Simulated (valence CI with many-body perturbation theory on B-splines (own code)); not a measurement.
Results of a calculation; reference values are marked as such.
## Level structure of Mt⁶⁺

Method: relativistic CI+MBPT: three valence electrons over a frozen Dirac-Fock core [Rn] 5f14, a basis of 7 s, 7 p, 8 d, 6 f, 4 g, 1 h functions for each j, with the one-electron correlation potential Σ1 (screened to all orders), the two-electron term Σ2, the three-electron term Σ3, Breit, model QED; selected single and double excitations, second order for the rest (own B-spline code, finite nucleus).

No measured levels were compared; by estimate terms of the open shell hold to 2 to 4 % of their energy, and close levels can change places; different configurations can be misplaced against each other by 1,000 to 8,000 cm⁻¹. The list stops below the first excitations out of the core. The start configuration was taken from a lighter ion of the sequence.

Levels 46 to 79 of 79, with energies above the lowest level, (6d3/2^3) J=3/2. "Leading %" is the weight of the configuration and term that name the level; weights of strongly mixed levels are sums over their largest components and can fall short. In the jj column 3d3/2^4 stands for four electrons in 3d with j = 3/2.

```tsv
No.	Configuration	Term	J	E (cm⁻¹)	Leading %	Leading jj	g
46	6d2 7p	2D°	5/2	185930	26	6d3/2 6d5/2 7p1/2 (94 %)	1.111
47	6d2 7p	2F°	7/2	188880	37	6d3/2 6d5/2 7p1/2 (88 %)	1.165
48	6d2 7p	4D°	3/2	189860	40	6d3/2 6d5/2 7p1/2 (95 %)	1.313
49	6d2 7p	2F°	7/2	208030	32	6d5/2^2 7p1/2 (89 %)	1.165
50	6d2 7p	2H°	9/2	210200	30	6d5/2^2 7p1/2 (91 %)	1.098
51	6d2 7p	2D°	3/2	211470	26	6d5/2^2 7p1/2 (80 %)	1.337
52	6d2 7p	2D°	5/2	212110	28	6d5/2^2 7p1/2 (75 %)	1.102
53	6d2 7p	4F°	3/2	215320	34	6d3/2^2 7p3/2 (84 %)	0.907
54	6d2 7p	4D°	1/2	216480	65	6d3/2^2 7p3/2 (90 %)	0.237
55	6d2 7p	2F°	5/2	216740	43	6d3/2^2 7p3/2 (79 %)	0.982
56	6d2 7p	2G°	7/2	217790	38	6d3/2^2 7p3/2 (95 %)	1.027
57	6d 7s 7p	4F°	3/2	221300	68	6d3/2 7s 7p1/2 (86 %)	0.546
58	6d 7s 7p	4D°	1/2	229140	30	6d3/2 7s 7p1/2 (47 %)	0.482
59	6d 7s 7p	4F°	5/2	229490	44	6d3/2 7s 7p1/2 (76 %)	1.054
60	6d 7s 7p	4D°	3/2	230720	22	6d3/2 7s 7p1/2 (54 %)	1.283
61	6d2 7p	2P°	1/2	234610	44	6d5/2^2 7p1/2 (48 %)	0.494
62	6d2 7p	4P°	3/2	236490	17	6d3/2^2 7p3/2 (52 %)	1.313
63	6d2 7p	4G°	9/2	239460	59	6d3/2 6d5/2 7p3/2 (98 %)	1.183
64	6d2 7p	4F°	7/2	240120	46	6d3/2 6d5/2 7p3/2 (95 %)	1.139
65	6d2 7p	4D°	5/2	240680	39	6d3/2 6d5/2 7p3/2 (95 %)	1.089
66	6d2 7p	4D°	3/2	242700	39	6d3/2 6d5/2 7p3/2 (84 %)	1.121
67	6d2 7p	4D°	7/2	245670	40	6d3/2 6d5/2 7p3/2 (94 %)	1.198
68	6d2 7p	2S°	1/2	246390	35	6d3/2 6d5/2 7p3/2 (93 %)	1.499
69	6d 7s 7p	4P°	5/2	246970	20	6d5/2 7s 7p1/2 (50 %)	1.354
70	6d2 7p	2P°	3/2	249380	30	6d3/2 6d5/2 7p3/2 (88 %)	1.344
71	6d2 7p	4G°	11/2	249880	57	6d3/2 6d5/2 7p3/2 (84 %)	1.196
72	6d2 7p	2D°	5/2	250520	48	6d3/2 6d5/2 7p3/2 (86 %)	1.254
73	6d2 7p	2F°	7/2	250680	34	6d3/2 6d5/2 7p3/2 (80 %)	1.143
74	6d2 7p	2G°	9/2	250750	66	6d3/2 6d5/2 7p3/2 (95 %)	1.109
75	6d2 7p	4P°	5/2	254550	26	6d3/2 6d5/2 7p3/2 (58 %)	1.389
76	6d2 7p	2D°	3/2	255020	49	6d3/2 6d5/2 7p3/2 (87 %)	1.051
77	6d2 7p	2D°	5/2	256090	29	6d3/2 6d5/2 7p3/2 (64 %)	1.063
78	6d2 7p	2P°	1/2	256610	57	6d3/2 6d5/2 7p3/2 (86 %)	0.953
79	6d 7s 7p	4F°	7/2	257350	32	6d5/2 7s 7p1/2 (72 %)	1.270
```

Where two levels of one J and parity lie close, their mixing, g and order are uncertain.

The calculation behind this took 98 s (wall time) on one thread of Arm Neoverse V1. The host was shared with other jobs.
